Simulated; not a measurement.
The aim was a calculation of promethium atom (Pm), sextet (typed; the unrestricted solution is spin-contaminated) (core potentials on Pm) with HF/def2-SV(P) run with an electronic-structure code.

The input:
Input:
```yaml
crystal:
  atoms:
    - {symbol: Pm, position_ang: [0.00000000, 0.00000000, 0.00000000]}
basis:
  gaussian:
    orbitals: def2-SV_P_.json
hamiltonian:
  xc: hf
magnetization: {spin_polarized: true, initial_magnetization: 5}
```
The basis file holds def2-SV(P) in the JSON format of the Basis Set Exchange.

The log (banner, timings and long lists left out):

```
Error: YAML parse error: error: line 2 column 3: crystal: missing field `lattice` (a structure is typed as `lattice` and `atoms`, a molecule's as `atoms` in Å alone, or read from a run's directory, `checkpoint`)
 --> <input>:2:3
  |
1 | crystal:
2 |   atoms:
  |   ^ crystal: missing field `lattice` (a structure is typed as `lattice` and `atoms`, a molecule's as `atoms` in Å alone, or read from a run's directory, `checkpoint`)
3 |     - {symbol: Pm, position_ang: [0.00000000, 0.00000000, 0.0000000…
4 | basis:
  |
```

Q: Why isn't this the intended calculation, and what should change?

A: periodic was left out. The program stops before any SCF cycle: `Error: YAML parse error: error: line 2 column 3: crystal: missing field 'lattice' (a structure is typed as 'lattice' and 'atoms', a molecule's as 'atoms' in Å alone, or read from a run's directory, 'checkpoint')`. Mend: periodic: [false, false, false].
```diff
 crystal:
+  periodic: [false, false, false]
   atoms:
```
The mended run converges to -606.50534 Eh.
